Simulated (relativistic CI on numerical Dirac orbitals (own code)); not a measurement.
Radial Dirac CI calculation of Db96+.

Command:

```sh
python run_levels.py task.json out
```

Input:

```
atom Db  Z=105  charge=96  electrons=9
nucleus A=268  rms_radius_fm=5.9599
hamiltonian dirac-coulomb  breit=on  qed=on  c_scale=1
orbitals kli  potential=per-configuration
slater_scale 1
correlation none
mixing on
grid step=0.0125 r_max=1
scf mixing=0.4 start=thomas-fermi max_iterations=150 tolerance=2e-08 node_fill=0.05
configurations
  [He] 2s2 2p5
end
```

Output:

```
SCF 1: [He] 2s2 2p5
 iter      energy (Ha)   residual   last orbital (Ha)
    1    -23631.922365   4.15e+00  -1217.39087
    2    -23646.773101   2.42e+00  -1236.35322
    3    -23654.568254   1.44e-02  -1264.09965
    4    -23654.566907   8.41e-04  -1263.70130
    5    -23654.566769   3.73e-05  -1263.68204
    6    -23654.566769   1.47e-07  -1263.68228
    7    -23654.566769   2.73e-08  -1263.68227
    8    -23654.566769   1.16e-11  -1263.68227
orbital energies (Ha): 1s -6361.7099  2s -1577.9755  2p1/2 -1553.0505  2p3/2 -1263.6823
configuration averages (Ha): Dirac-Coulomb, Breit, QED
  2p5                         -23654.566769   39.836320   40.628953
levels: no., configuration, term, J, E (cm-1), weight
   1 2p5                    2P*  3/2              0.0  1.00
   2 2p5                    2P*  1/2       62257849.0  1.00
lowest total energy -23668.657566 Ha
end: converged
```

Against the reference input this run has: start potential thomas-fermi, end of the grid at 1.0 bohr. The reference run ends at -23668.657566 Ha with Breit and QED terms. The change (start potential thomas-fermi, end of the grid at 1.0 bohr) leaves the energy and the levels as they were.

Run time about 0.06 s of CPU on one thread of AMD EPYC 7R43 64-Core (shared host).
